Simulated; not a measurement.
Input (B3LYP-D3(BJ)/def2-TZVP):

Input:
```yaml
crystal:
  periodic: [false, false, false]
  atoms:
    - {symbol: Ge, position_ang: [-0.02097695, 0.02417300, -0.02188209]}
    - {symbol: H, position_ang: [-0.61755662, -0.87774958, -1.04266278]}
    - {symbol: H, position_ang: [0.56907268, -0.84394167, 1.06290082]}
    - {symbol: H, position_ang: [-1.07533521, 0.85629006, 0.53128807]}
    - {symbol: H, position_ang: [1.09438466, 0.83524229, -0.58943299]}
basis:
  gaussian:
    orbitals: def2-TZVP
hamiltonian:
  xc: b3lyp
  dispersion: d3bj
magnetization: {spin_polarized: true, initial_magnetization: 2}
relax: {f_tol: 0.002, max_steps: 150}
```

Output:

```
WARN dft: RAYON_NUM_THREADS=1 ignored (pool sized by the plan → 1); use --threads N
Functional definition: B3LYP
integrals: 0.01 GiB planned
565 factors; their error is unknown
mean field: 0.23 GiB planned
mean field evaluation 1: about -56573.9240 eV, gradient 1.6e1 eV
mean field evaluation 2: about -56571.5091 eV, gradient 2.4e1 eV
mean field evaluation 4: about -56575.2194 eV, gradient 3.8e0 eV
mean field evaluation 8: about -56575.4392 eV, gradient 1.2e0 eV
mean field evaluation 16: about -56575.7485 eV, gradient 1.4e-5 eV
mean field evaluation 32: about -56575.4578 eV, gradient 2.8e0 eV
mean field -56575.74853030 eV, -2079.1204100689 hartree, gradient 1.4e-5 eV, S^2 2.002534; 6 other end points of the search recorded, 0 dependent functions left out
the calculation of the forces begins
reference -56575.74873752 eV, -2079.1204176840 hartree; 19, 17 occupied and 53, 55 virtual orbitals, 565 factors
relax step   1: F+E_penalty+E_count = -56575.83572971 eV  Δ(F+E_penalty+E_count) = +0.000e0 eV  max|allowed force component| = 6.782e0 eV/Å  Δτ_max = 0.0000 Å  (135 SCF iters, accepted)
these checks for a lower state are left out or cut short: starts, cluster_reference, orbital_swaps, neighbouring_geometries, increment
integrals: 0.01 GiB planned
565 factors; their error is unknown
mean field: 0.23 GiB planned
mean field -56578.02964117 eV, -2079.2042393472 hartree, gradient 6.0e-5 eV, S^2 2.002083; 0 other end points of the search recorded, 0 dependent functions left out
the calculation of the forces begins
reference -56578.02986506 eV, -2079.2042475750 hartree; 19, 17 occupied and 53, 55 virtual orbitals, 565 factors
relax step   2: F+E_penalty+E_count = -56578.11875798 eV  Δ(F+E_penalty+E_count) = -2.283e0 eV  max|allowed force component| = 4.099e0 eV/Å  Δτ_max = 0.1946 Å  (33 SCF iters, accepted)
these checks for a lower state are left out or cut short: starts, cluster_reference, orbital_swaps, neighbouring_geometries, increment
integrals: 0.01 GiB planned
565 factors; their error is unknown
mean field: 0.23 GiB planned
mean field -56579.20295185 eV, -2079.2473577193 hartree, gradient 3.5e-5 eV, S^2 2.002164; 0 other end points of the search recorded, 0 dependent functions left out
the calculation of the forces begins
reference -56579.20317429 eV, -2079.2473658937 hartree; 19, 17 occupied and 53, 55 virtual orbitals, 565 factors
relax step   3: F+E_penalty+E_count = -56579.30774052 eV  Δ(F+E_penalty+E_count) = -1.189e0 eV  max|allowed force component| = 2.266e0 eV/Å  Δτ_max = 0.1948 Å  (30 SCF iters, accepted)
these checks for a lower state are left out or cut short: starts, cluster_reference, orbital_swaps, neighbouring_geometries, increment
integrals: 0.01 GiB planned
565 factors; their error is unknown
mean field: 0.23 GiB planned
mean field -56579.77521392 eV, -2079.2683879624 hartree, gradient 4.5e-6 eV, S^2 2.002495; 0 other end points of the search recorded, 0 dependent functions left out
the calculation of the forces begins
reference -56579.77543333 eV, -2079.2683960257 hartree; 19, 17 occupied and 53, 55 virtual orbitals, 565 factors
relax step   4: F+E_penalty+E_count = -56579.87814491 eV  Δ(F+E_penalty+E_count) = -5.704e-1 eV  max|allowed force component| = 1.256e0 eV/Å  Δτ_max = 0.1950 Å  (31 SCF iters, accepted)
these checks for a lower state are left out or cut short: starts, cluster_reference, orbital_swaps, neighbouring_geometries, increment
integrals: 0.01 GiB planned
565 factors; their error is unknown
mean field: 0.23 GiB planned
mean field -56580.07262046 eV, -2079.2793174511 hartree, gradient 5.6e-5 eV, S^2 2.002642; 0 other end points of the search recorded, 0 dependent functions left out
the calculation of the forces begins
reference -56580.07284277 eV, -2079.2793256212 hartree; 19, 17 occupied and 53, 55 virtual orbitals, 565 factors
relax step   5: F+E_penalty+E_count = -56580.17215875 eV  Δ(F+E_penalty+E_count) = -2.940e-1 eV  max|allowed force component| = 7.387e-1 eV/Å  Δτ_max = 0.1937 Å  (27 SCF iters, accepted)
these checks for a lower state are left out or cut short: starts, cluster_reference, orbital_swaps, neighbouring_geometries, increment
integrals: 0.01 GiB planned
565 factors; their error is unknown
[...]
reference -56580.64931846 eV, -2079.3005107118 hartree; 19, 17 occupied and 53, 55 virtual orbitals, 565 factors
relax step  18: F+E_penalty+E_count = -56580.72801300 eV  Δ(F+E_penalty+E_count) = -9.914e-4 eV  max|allowed force component| = 3.913e-2 eV/Å  Δτ_max = 0.0597 Å  (24 SCF iters, accepted)
these checks for a lower state are left out or cut short: starts, cluster_reference, orbital_swaps, neighbouring_geometries, increment
integrals: 0.01 GiB planned
565 factors; their error is unknown
mean field: 0.23 GiB planned
mean field -56580.64918798 eV, -2079.3005059168 hartree, gradient 2.7e-5 eV, S^2 2.001368; 0 other end points of the search recorded, 0 dependent functions left out
the calculation of the forces begins
reference -56580.64941963 eV, -2079.3005144299 hartree; 19, 17 occupied and 53, 55 virtual orbitals, 565 factors
relax step  19: F+E_penalty+E_count = -56580.72870740 eV  Δ(F+E_penalty+E_count) = -6.944e-4 eV  max|allowed force component| = 8.580e-3 eV/Å  Δτ_max = 0.0349 Å  (25 SCF iters, accepted)
these checks for a lower state are left out or cut short: starts, cluster_reference, orbital_swaps, neighbouring_geometries, increment
integrals: 0.01 GiB planned
565 factors; their error is unknown
mean field: 0.23 GiB planned
mean field -56580.64856927 eV, -2079.3004831796 hartree, gradient 6.0e-6 eV, S^2 2.001489; 0 other end points of the search recorded, 0 dependent functions left out
the calculation of the forces begins
reference -56580.64879849 eV, -2079.3004916032 hartree; 19, 17 occupied and 53, 55 virtual orbitals, 565 factors
relax step  20: F+E_penalty+E_count = -56580.73079557 eV  Δ(F+E_penalty+E_count) = -2.088e-3 eV  max|allowed force component| = 8.027e-2 eV/Å  Δτ_max = 0.1965 Å  (28 SCF iters, accepted)
these checks for a lower state are left out or cut short: starts, cluster_reference, orbital_swaps, neighbouring_geometries, increment
integrals: 0.01 GiB planned
565 factors; their error is unknown
mean field: 0.23 GiB planned
mean field evaluation 160: about -56580.6446 eV, gradient 1.4e-5 eV
mean field -56580.64461159 eV, -2079.3003377377 hartree, gradient 1.4e-5 eV, S^2 2.001728; 0 other end points of the search recorded, 0 dependent functions left out
the calculation of the forces begins
reference -56580.64483561 eV, -2079.3003459700 hartree; 19, 17 occupied and 53, 55 virtual orbitals, 565 factors
relax step  21: F+E_penalty+E_count = -56580.73038979 eV  Δ(F+E_penalty+E_count) = +4.058e-4 eV  max|allowed force component| = 3.120e-2 eV/Å  Δτ_max = 0.1983 Å  (26 SCF iters, rejected (line search))
these checks for a lower state are left out or cut short: starts, cluster_reference, orbital_swaps, neighbouring_geometries, increment
integrals: 0.01 GiB planned
565 factors; their error is unknown
mean field: 0.23 GiB planned
mean field -56580.64586274 eV, -2079.3003837165 hartree, gradient 3.0e-5 eV, S^2 2.001521; 0 other end points of the search recorded, 0 dependent functions left out
the calculation of the forces begins
reference -56580.64609100 eV, -2079.3003921048 hartree; 19, 17 occupied and 53, 55 virtual orbitals, 565 factors
relax step  22: F+E_penalty+E_count = -56580.72959377 eV  Δ(F+E_penalty+E_count) = +1.202e-3 eV  max|allowed force component| = 1.780e-1 eV/Å  Δτ_max = 0.0771 Å  (26 SCF iters, rejected (line search))
these checks for a lower state are left out or cut short: starts, cluster_reference, orbital_swaps, neighbouring_geometries, increment
integrals: 0.01 GiB planned
565 factors; their error is unknown
mean field: 0.23 GiB planned
mean field -56580.64845085 eV, -2079.3004788277 hartree, gradient 2.1e-5 eV, S^2 2.001503; 0 other end points of the search recorded, 0 dependent functions left out
the calculation of the forces begins
reference -56580.64867950 eV, -2079.3004872304 hartree; 19, 17 occupied and 53, 55 virtual orbitals, 565 factors
relax step  23: F+E_penalty+E_count = -56580.73118748 eV  Δ(F+E_penalty+E_count) = -3.919e-4 eV  max|allowed force component| = 9.666e-3 eV/Å  Δτ_max = 0.0253 Å  (23 SCF iters, accepted)
these checks for a lower state are left out or cut short: starts, cluster_reference, orbital_swaps, neighbouring_geometries, increment
integrals: 0.01 GiB planned
565 factors; their error is unknown
mean field: 0.23 GiB planned
mean field -56580.64752065 eV, -2079.3004446435 hartree, gradient 3.0e-5 eV, S^2 2.001574; 0 other end points of the search recorded, 0 dependent functions left out
the calculation of the forces begins
reference -56580.64774785 eV, -2079.3004529930 hartree; 19, 17 occupied and 53, 55 virtual orbitals, 565 factors
relax step  24: F+E_penalty+E_count = -56580.73143883 eV  Δ(F+E_penalty+E_count) = -2.513e-4 eV  max|allowed force component| = 3.123e-3 eV/Å  Δτ_max = 0.0654 Å  (24 SCF iters, accepted)
these checks for a lower state are left out or cut short: starts, cluster_reference, orbital_swaps, neighbouring_geometries, increment
integrals: 0.01 GiB planned
565 factors; their error is unknown
mean field: 0.23 GiB planned
mean field -56580.64731436 eV, -2079.3004370624 hartree, gradient 7.1e-5 eV, S^2 2.001588; 0 other end points of the search recorded, 0 dependent functions left out
the calculation of the forces begins
reference -56580.64754126 eV, -2079.3004454011 hartree; 19, 17 occupied and 53, 55 virtual orbitals, 565 factors
relax step  25: F+E_penalty+E_count = -56580.73144337 eV  Δ(F+E_penalty+E_count) = -4.542e-6 eV  max|allowed force component| = 2.754e-3 eV/Å  Δτ_max = 0.0113 Å  (20 SCF iters, accepted)
these checks for a lower state are left out or cut short: starts, cluster_reference, orbital_swaps, neighbouring_geometries, increment
integrals: 0.01 GiB planned
565 factors; their error is unknown
mean field: 0.23 GiB planned
mean field -56580.64723703 eV, -2079.3004342209 hartree, gradient 2.9e-5 eV, S^2 2.001590; 0 other end points of the search recorded, 0 dependent functions left out
the calculation of the forces begins
reference -56580.64746382 eV, -2079.3004425552 hartree; 19, 17 occupied and 53, 55 virtual orbitals, 565 factors
relax step  26: F+E_penalty+E_count = -56580.73144977 eV  Δ(F+E_penalty+E_count) = -6.400e-6 eV  max|allowed force component| = 1.354e-3 eV/Å  Δτ_max = 0.0037 Å  (20 SCF iters, accepted)
these checks for a lower state are left out or cut short: starts, cluster_reference, orbital_swaps, neighbouring_geometries, increment
integrals: 0.01 GiB planned
565 factors; their error is unknown
mean field: 0.23 GiB planned
mean field -56580.64727198 eV, -2079.3004355050 hartree, gradient 1.9e-5 eV, S^2 2.001585; 0 other end points of the search recorded, 0 dependent functions left out
the calculation of the forces begins
reference -56580.64749889 eV, -2079.3004438440 hartree; 19, 17 occupied and 53, 55 virtual orbitals, 565 factors
relax step  27: F+E_penalty+E_count = -56580.73145432 eV  Δ(F+E_penalty+E_count) = -4.549e-6 eV  max|allowed force component| = 4.460e-3 eV/Å  Δτ_max = 0.0088 Å  (23 SCF iters, accepted)
these checks for a lower state are left out or cut short: starts, cluster_reference, orbital_swaps, neighbouring_geometries, increment
integrals: 0.01 GiB planned
565 factors; their error is unknown
mean field: 0.23 GiB planned
mean field evaluation 192: about -56580.4323 eV, gradient 1.1e-1 eV
mean field -56580.64723188 eV, -2079.3004340315 hartree, gradient 7.7e-5 eV, S^2 2.001585; 0 other end points of the search recorded, 0 dependent functions left out
the calculation of the forces begins
reference -56580.64745876 eV, -2079.3004423691 hartree; 19, 17 occupied and 53, 55 virtual orbitals, 565 factors
relax step  28: F+E_penalty+E_count = -56580.73145777 eV  Δ(F+E_penalty+E_count) = -3.450e-6 eV  max|allowed force component| = 1.172e-3 eV/Å  Δτ_max = 0.0052 Å  (19 SCF iters, accepted)
these checks for a lower state are left out or cut short: starts, cluster_reference, orbital_swaps, neighbouring_geometries, increment
integrals: 0.01 GiB planned
565 factors; their error is unknown
mean field: 0.23 GiB planned
mean field -56580.64717170 eV, -2079.3004318200 hartree, gradient 3.7e-5 eV, S^2 2.001588; 0 other end points of the search recorded, 0 dependent functions left out
the calculation of the forces begins
reference -56580.64739850 eV, -2079.3004401545 hartree; 19, 17 occupied and 53, 55 virtual orbitals, 565 factors
relax step  29: F+E_penalty+E_count = -56580.73145957 eV  Δ(F+E_penalty+E_count) = -1.799e-6 eV  max|allowed force component| = 1.341e-3 eV/Å  Δτ_max = 0.0041 Å  (20 SCF iters, accepted)
these checks for a lower state are left out or cut short: starts, cluster_reference, orbital_swaps, neighbouring_geometries, increment
integrals: 0.01 GiB planned
565 factors; their error is unknown
mean field: 0.23 GiB planned
mean field -56580.64714554 eV, -2079.3004308583 hartree, gradient 4.5e-5 eV, S^2 2.001589; 0 other end points of the search recorded, 0 dependent functions left out
the calculation of the forces begins
reference -56580.64737227 eV, -2079.3004391908 hartree; 19, 17 occupied and 53, 55 virtual orbitals, 565 factors
relax step  30: F+E_penalty+E_count = -56580.73146106 eV  Δ(F+E_penalty+E_count) = -1.489e-6 eV  max|allowed force component| = 1.651e-3 eV/Å  Δτ_max = 0.0038 Å  (20 SCF iters, accepted)
integrals: 0.01 GiB planned
565 factors; their error is unknown
mean field: 0.23 GiB planned
mean field -56580.64714554 eV, -2079.3004308583 hartree, gradient 4.5e-5 eV, S^2 2.001589; 1 other end points of the search recorded, 0 dependent functions left out
the calculation of the forces begins
reference -56580.64737227 eV, -2079.3004391908 hartree; 19, 17 occupied and 53, 55 virtual orbitals, 565 factors
Total energy: -56580.73168779 eV, -2079.3035377290 hartree
Atom 0 at    -0.755991    -0.100145    -0.213702 Å, force     0.001651    -0.000415     0.000377 eV/Å
Atom 1 at    -1.186077    -1.544385    -0.546403 Å, force    -0.000313     0.000725     0.000421 eV/Å
Atom 2 at     0.752729    -0.039012     0.110086 Å, force    -0.001542     0.000595    -0.000354 eV/Å
Atom 3 at    -1.588094     0.465190     0.956484 Å, force    -0.000067    -0.000750    -0.000402 eV/Å
Atom 4 at     2.727021     1.212366    -0.366254 Å, force     0.000271    -0.000155    -0.000042 eV/Å
Dipole moment:    -0.013993     0.009363    -0.017817 e Å
```
